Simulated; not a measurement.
Neutral lawrencium, 103 electrons, occupied as [Rn] 5f14 7s2 6d1 (not the ground configuration). Calculated with a radial shooting solver on a logarithmic mesh with Libxc functionals: scalar-relativistic Kohn-Sham, PBE, spin-polarised, spherical densities, finite nucleus; open shells are filled with parallel spins first (spin-orbit coupling, left out, can overturn this in heavy ions); Fermi nuclear charge, rms radius 5.95 fm (estimated from 0.836 A^(1/3) + 0.57 fm).

Radial electron density D(r) = 4 pi r^2 rho(r):

r (bohr),D(r) (e/bohr),spin D(r)
0.002458,99.60,-0.0000301
0.003386,124.9,-0.0000408
0.004662,145.8,-0.0000581
0.006472,155.4,-0.0000943
0.008913,149.4,-0.000171
0.01227,136.2,-0.000311
0.01704,138.2,-0.000456
0.02347,170.8,-0.000200
0.03257,207.4,0.00154
0.04486,195.6,0.00570
0.06178,166.2,0.0102
0.08576,193.7,0.00761
0.1181,194.8,-0.00357
0.1626,138.1,-0.00347
0.2258,153.2,0.0111
0.3109,122.4,0.00254
0.4282,61.01,0.00999
0.5944,57.23,0.0221
0.8186,39.45,-0.0317
1.127,21.35,0.0471
1.565,9.792,0.263
2.155,3.357,0.346
2.968,1.347,0.275
4.12,0.6274,0.152
5.673,0.1827,0.0557
7.813,0.02834,0.0141
10.85,0.002380,0.00193

D(r) has 5 maxima, at r = 0.00668, 0.0356, 0.102, 0.243, 0.558 bohr, and minima at 0.0143, 0.0633, 0.176, 0.487 bohr, inside which lie 1.80, 10.69, 30.31, 63.19 electrons.

Time and hardware: the run behind this took 0.5 s of wall time on one thread (processor not recorded).
